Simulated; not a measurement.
Bonds to the group Y in adamantane-like cage (HSi)3(YSi)O6. Gas-phase values, no solvent. Each species was relaxed from one start; no search for lower structures was made at this level. Strings in code marks are SMILES.

Level of theory: CAM-B3LYP-D3(BJ)/def2-SVP // B3LYP-D3(BJ)/def2-SVP.

| species | dipole moment (D) | HOMO (eV) | LUMO (eV) |
|---|---|---|---|
| group removed as a radical (adamantane-like cage (HSi)3(Si)O6, radical) | 0.16 | – | – |
| Y = ethyl (adamantane-like cage (HSi)3(ethylSi)O6) | 1.21 | -10.41 | 2.13 |
| Y = isopropyl (adamantane-like cage (HSi)3(isopropylSi)O6) | 1.18 | -10.03 | 2.15 |
| Y = n-butyl (adamantane-like cage (HSi)3(n-butylSi)O6) | – | -10.23 | 2.20 |
| Y = tert-butyl (adamantane-like cage (HSi)3(tert-butylSi)O6) | 1.13 | -9.75 | 2.20 |
| Y = vinyl (adamantane-like cage (HSi)3(vinylSi)O6) | 1.27 | -9.81 | 0.41 |
| Y = allyl (adamantane-like cage (HSi)3(allylSi)O6) | – | -8.72 | 1.36 |
| Y = phenyl | 1.61 | -8.77 | 0.19 |
| Y = trifluoromethyl (adamantane-like cage (HSi)3(trifluoromethylSi)O6) | 2.34 | -11.09 | 1.62 |
| Y = 2,2,2-trifluoroethyl (adamantane-like cage (HSi)3(2,2,2-trifluoroethylSi)O6) | 1.88 | -10.86 | 1.89 |
| Y = cyclopentyl | – | -10.16 | 2.18 |
| Y = but-3-enyl | – | -8.83 | 1.55 |
